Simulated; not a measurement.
Mo V, configuration [Ar] 3d10 4s1 4p6 4d3 (not the ground configuration). Method: Dirac Kohn-Sham, revPBE, spin-unpolarised, spherical densities, point nucleus; open shells are shared between the two j in proportion to 2j + 1; computed with a radial shooting solver on a logarithmic mesh with Libxc functionals.

Radial electron density D(r) = 4 pi r^2 rho(r):

r (bohr)  D(r) (e/bohr)
0.004936          12.52
0.005656          15.27
0.006531          18.66
0.007543          22.55
0.008642          26.65
0.009981          31.35
0.01153           36.26
0.01321           40.87
0.01525           45.43
0.01761           49.28
0.02018           51.92
0.0233            53.36
0.02691           53.26
0.03083           51.86
0.03561           49.46
0.04113           46.95
0.04712           45.42
0.05441           45.69
0.06284           48.44
0.072             53.11
0.08315           59.01
0.09603           63.86
0.11              65.53
0.1271            62.98
0.1467            56.51
0.1681            48.98
0.1942            42.77
0.2242            40.93
0.2569            43.38
0.2967            47.77
0.3426            49.95
0.3925            47.20
0.4533            39.09
0.5236            28.36
0.5998            19.26
0.6927            13.16
0.8               10.89
0.9166            10.72
1.059             10.63
1.222             9.456
1.401             7.381
1.617             4.876
1.868             2.764
2.14              1.414
2.472            0.6072
2.854            0.2259
3.27            0.07591
3.777           0.01933
4.362          0.003738
4.997         0.0005853

D(r) has 4 maxima, at r = 0.0248, 0.109, 0.340, 0.977 bohr, and minima at 0.0498, 0.221, 0.867 bohr, inside which lie 2.05, 11.14, 29.42 electrons.

Time and hardware: the run behind this needed 0.17 s on one thread (processor not recorded).
